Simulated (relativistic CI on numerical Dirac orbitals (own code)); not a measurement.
**One change at a time: Mc⁹³⁺**

Base calculation: Dirac-Coulomb-Breit CI, orbitals from a KLI potential per configuration, QED by a radiative potential, unscaled Slater integrals.

Configurations in the expansion (outside the closed core [Ne]): 3s2.3p6.3d4, 3s2.3p5.3d5, 3s2.3p4.3d6, 3s.3p6.3d5, 3p6.3d6, 3s2.3p6.3d3.4s, 3s.3p5.3d6, 3s2.3p6.3d3.4p, 3s2.3p6.3d3.4d, 3s2.3p4.3d5.4s, 3s2.3p5.3d4.4s, 3s2.3p6.3d3.4f, 3s2.3p6.3d2.4s2, 3s2.3p4.3d5.4p, 3s2.3p5.3d4.4p, 3s2.3p6.3d2.4s.4p, 3s2.3p6.3d2.4s.4d, 3s2.3p5.3d3.4s2, 3s2.3p6.3d3.5s, 3s2.3p6.3d2.4p2, 3s2.3p6.3d3.5p, 3s2.3p6.3d2.4p.4d, 3s.3p6.3d4.4s, 3s2.3p5.3d3.4s.4p, 3s2.3p6.3d3.5d, 3s2.3p6.3d3.5g, 3p6.3d5.4s. Levels of other configurations are missing.

Variants: (1) P86 correlation estimate; (2) Breit term removed; (3) configuration mixing switched off. Shifts of the energy above 3s2.3p6.3d4 3P_0, in eV, for the lowest level and the first level of each name with at least 55 % of one term (blank where a level changes its place among those of its configuration and J or its character, or is not in the variant):

| Level | Base | Δ(1) | Δ(2) | Δ(3) |
| --- | --- | --- | --- | --- |
| 3s2.3p6.3d4 3P_0 | 0.00 | 0.00 | 0.00 | 0.00 |
| 3s2.3p6.3d4 5D_2 | 1119.91 | 0.00 | +19.57 | -2.60 |
| 3s2.3p6.3d4 5D_0 | 1122.86 | 0.00 | +17.74 | -2.03 |
| 3s2.3p6.3d4 3H_5 | 1129.89 | 0.00 | +29.12 | -3.19 |
| 3s2.3p6.3d4 1I_6 | 1131.69 | 0.00 | +34.10 | -3.50 |
| 3s2.3p6.3d4 3F_4 | 1185.73 | 0.00 | +23.66 | -1.69 |
| 3s2.3p6.3d4 1S_0 | 1249.08 | 0.00 | +15.54 | +0.54 |
| 3s2.3p6.3d4 3H_6 | 1701.52 | 0.00 | +41.76 | -3.97 |
| 3s2.3p6.3d4 3G_5 | 1703.71 | 0.00 | +37.86 | -3.50 |
| 3s2.3p5.3d5 3P°_0 | 1744.89 | +0.41 | +21.30 | -5.03 |
| 3s2.3p6.3d4 3P_1 | 1755.96 | 0.00 |  | -1.65 |

At this charge energies of transitions that change n are usually good to better than 1 %, and those within a shell (Δn = 0) to a few per cent.

Ionisation energy from the two ground configurations alone: base 15060.8 eV; Breit term removed 15086.9 eV.

LS names give the leading component of a level, which can be under half, so a name can repeat, a term be missing and a line seem to break the LS rules.

Run times: 4 timed runs behind this took 15 to 19 s of wall time each, on one thread (processor not recorded).
